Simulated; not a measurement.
Two isomers of CH5FSeSi: A = `FC[Se][SiH3]`, B = `C[SiH](F)[SeH]`.

Computed with an electronic-structure code on PBE0-D4/def2-TZVP structures; ΔE is electronic, products minus reactants. CBS: MP2 limit from def2 TZ/QZ plus the TZ coupled-cluster correction, frozen cores. DFT in def2-TZVPP. B3LYP here is the variant with VWN-RPA as its local correlation; programs differ in this. For Se outer-core shells are correlated without core-valence functions, which leaves a few kJ/mol of doubt a bond. Scalar relativity is left out up to krypton. One conformer a species, not always the lowest.

A:

Z-matrix (Å, degrees):
```
C
Se 1 1.951
F 1 1.369 2 112.6
H 1 1.091 2 106.1 3 -119.2
H 1 1.090 2 109.5 3 121.1
Si 2 2.278 1 96.6 3 -73.3
H 6 1.486 2 108.8 1 -46.5
H 6 1.483 2 112.3 1 74.5
H 6 1.483 2 106.0 1 -165.6
```

B:

Z-matrix (Å, degrees):
```
C
Si 1 1.852
H 1 1.092 2 110.4
H 1 1.092 2 110.8 3 120.1
H 1 1.093 2 110.2 3 -120.1
F 2 1.602 1 107.7 3 176.8
Se 2 2.267 1 112.6 3 -60.7
H 2 1.482 1 113.7 3 58.2
H 7 1.469 2 92.9 1 -44.3
```

(1) Which is lower in electronic energy at CCSD(T)/CBS, and by how much? (An estimate is asked.)

(2) Give E(B) − E(A) in kJ/mol with B3LYP-D4, PBE0-D4, B3LYP, CCSD(T)/def2-TZVPP, CCSD/def2-TZVPP, ωB97M-V, PBE-D4. (Estimate.)

Largest T1 diagnostic: 0.011.

Answers

(1) The program gave: B, by 289.1 kJ/mol.

(2) The calculation gave: B3LYP-D4 -277.1, PBE0-D4 -276.5, B3LYP -276.8, CCSD(T)/def2-TZVPP -283.0, CCSD/def2-TZVPP -285.5, ωB97M-V -285.0, PBE-D4 -266.6. None reverses the order clearly.

From PBE to PBE0 (25 % exact exchange), in def2-TZVPP and without D4, E(B) − E(A) moves by −9.9 kJ/mol.

Wall times of runs on species here (9 atoms): PBE-D4/def2-TZVPP single point (2 runs), 1.8 to 2.1 s each; PBE0-D4/def2-TZVPP single point (2 runs), 2.3 to 3.8 s each; B97M-V/def2-TZVPP single point, 8 s; wB97M-V/def2-TZVPP single point (2 runs), 7.5 to 11 s each; CCSD(T)/def2-TZVPP single point (2 runs), 82 s to 2 min each; PBE0-D4/def2-TZVP vibrational analysis, 1.9 min. They ran on 4 threads of AMD EPYC 7B13 or Arm Neoverse V2. The hosts were shared, so the times are rough. The program was a development build.
